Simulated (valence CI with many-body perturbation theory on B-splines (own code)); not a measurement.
**Cm⁷⁵⁺: input, log and results**

Level of theory: configuration interaction combined with many-body perturbation theory (CI+MBPT): three valence electrons over a frozen Dirac-Fock core [Ar], radial functions for each j: 7 s, 7 p, 8 d, 6 f, 4 g, 1 h, with the one-electron correlation potential Σ1 (screened to all orders), the two-electron term Σ2, the three-electron term Σ3, Breit, model QED; selected single and double excitations, second order for the rest, scaled by the run's own slope (own B-spline code, finite nucleus).

Command, and the settings that its task file holds:

```sh
python run_cv.py task.json out
```

```
atom Cm  Z=96  mass_number=247  rms_radius_fm=5.8153
core [Ar]
valence 3d3
avg = 1
basis = M
beyond = 1
breit = 1
cap = 32000
capref = 2200
cscale = 1
de = 0.0
dress = 0
eps = 2e-08
extrap = 1
h = 0.27
hh = 1
l2 = 3
lcore = 6
maxit = 60
n2 = 5
natural = 1
nlev = 190
nno = [4, 4, 5, 4, 3, 1]
nroot = 40
nsp = [3, 3, 3, 2, 1, 0]
pt2 = 1
qed = 1
rpa = 1
s1 = 1
s2 = 1
s3 = 1
screen = 1
tol = 2e-05
whole = 1
```

It took 12 s on 1 thread of Intel(R) Xeon(R) Processor @ 2.30GHz, on a shared host.

Log. The first blocks belong to the next ion, which gives the ionisation energy. Fields: 2J, parity (1 odd), roots, reference size, generating configurations, candidates as configurations/state functions, variational space P, stored matrix elements, Davidson steps; e2 is the range of second-order energies in hartree. The first line gives the box (bohr), its intervals, the orbitals and the steps of their self-consistent field. Window is the range of levels sought, series limit the energy at which the first omitted orbital would enter, core excitation an estimate of the first excitation out of the core, left out the lowest levels not solved, and shifts from estimates the range by which levels moved from their first estimate, all in cm⁻¹.

```
rmax 1.5 intervals 54 orbitals 59 references ['3d3', '3d2 4s', '3d2 4p'] scf 2 t 0.6
2J=4 par=0 roots 2 ref 48 generators 2 cand 634/634 P 580/580 nnz 0 it 0
2J=4 par=0 roots 2 ref 48 generators 2 cand 102/102 P 648/648 nnz 0 it 0
   second order: generators 3 cand 34/34 e2 -0.00000 -0.00000
2J=0 par=0 roots 2 ref 19 generators 2 cand 201/201 P 220/220 nnz 0 it 0
   second order: generators 2 cand 0/0 e2 -0.00000 -0.00000
reference levels 1097, estimated 19, window 5329134 1/cm; series limit 60161772, core excitation 3330709
2J=3 par=0 roots 5 ref 90 generators 4 cand 741/1600 P 1343/3489 nnz 3.3e+06 it 4
2J=3 par=0 roots 5 ref 90 generators 4 cand 356/701 P 1525/3915 nnz 4.1e+06 it 4
   second order: generators 5 cand 994/2401 e2 -0.00000 -0.00000
2J=5 par=0 roots 5 ref 102 generators 3 cand 960/2504 P 1341/4081 nnz 4.5e+06 it 4
2J=5 par=0 roots 5 ref 102 generators 3 cand 410/1022 P 1581/4732 nnz 6e+06 it 4
   second order: generators 3 cand 170/371 e2 -0.00000 -0.00000
2J=9 par=0 roots 3 ref 68 generators 3 cand 672/1710 P 1114/3297 nnz 3.1e+06 it 4
2J=9 par=0 roots 3 ref 68 generators 3 cand 420/981 P 1327/3886 nnz 4.3e+06 it 4
   second order: generators 3 cand 207/392 e2 -0.00000 -0.00000
2J=7 par=0 roots 3 ref 89 generators 2 cand 889/2447 P 1248/3807 nnz 4e+06 it 4
2J=7 par=0 roots 3 ref 89 generators 2 cand 446/1226 P 1505/4572 nnz 5.7e+06 it 3
   second order: generators 2 cand 189/461 e2 -0.00000 -0.00000
2J=1 par=0 roots 2 ref 54 generators 2 cand 529/823 P 1151/1868 nnz 0 it 4
2J=1 par=0 roots 2 ref 54 generators 2 cand 333/499 P 1304/2128 nnz 0 it 4
   second order: generators 2 cand 180/239 e2 -0.00000 -0.00000
2J=11 par=0 roots 1 ref 37 generators 1 cand 619/1424 P 818/2175 nnz 0 it 4
2J=11 par=0 roots 1 ref 37 generators 1 cand 448/977 P 1000/2622 nnz 2e+06 it 3
   second order: generators 1 cand 266/530 e2 -0.00000 -0.00000
left out: unestimated 29844063, estimated none, shifts from estimates -1 to 4
operators 1.0
```

The Davidson iterations converged.

No measured spectrum was set against this ion. As an estimate, large intervals hold to a few tenths of a per cent, small ones and those within an open d or f shell to about a per cent. Excitations out of the core, of the other parity, are not computed and may begin above about 330 eV (a cautious bound); beyond it only levels of the ground parity were kept, without lifetimes. Only levels of the ground parity were solved; by the run's estimate the other parity begins above the list, which can be wrong where configurations are misplaced.

* Valence energy: -1104.72 hartree
* Ionisation energy: 9817.1 eV (NIST: 9820 ± 100 eV (theoretical))
* Reference configurations for the orbitals: 3d3, 3d2 4s, 3d2 4p
* Radial orbitals: 59
* Box radius: 1.508 bohr
* Largest variational space: 4732
* Lowest levels: (3d3/2^3) J=3/2 0.00, (3d3/2^2 3d5/2) J=5/2 [a] 238.87, (3d3/2^2 3d5/2) J=3/2 247.15, (3d3/2^2 3d5/2) J=9/2 250.47, (3d3/2^2 3d5/2) J=7/2 252.48, (3d3/2^2 3d5/2) J=1/2 254.64, (3d3/2^2 3d5/2) J=5/2 [b] 289.94, (3d3/2 3d5/2^2) J=7/2 [a] 488.86, (3d3/2 3d5/2^2) J=9/2 495.16, (3d3/2 3d5/2^2) J=3/2 [a] 503.85, (3d3/2 3d5/2^2) J=11/2 506.96, (3d3/2 3d5/2^2) J=1/2 507.87, (3d3/2 3d5/2^2) J=5/2 [a] 508.42, (3d3/2 3d5/2^2) J=7/2 [b] 521.01 eV

Levels are named by their leading jj configuration (3d3/2^4 stands for four electrons in 3d with j = 3/2), which in mixed levels can hold well under half, so a name can repeat and another be missing. Letters in brackets count levels of one name in rising energy.
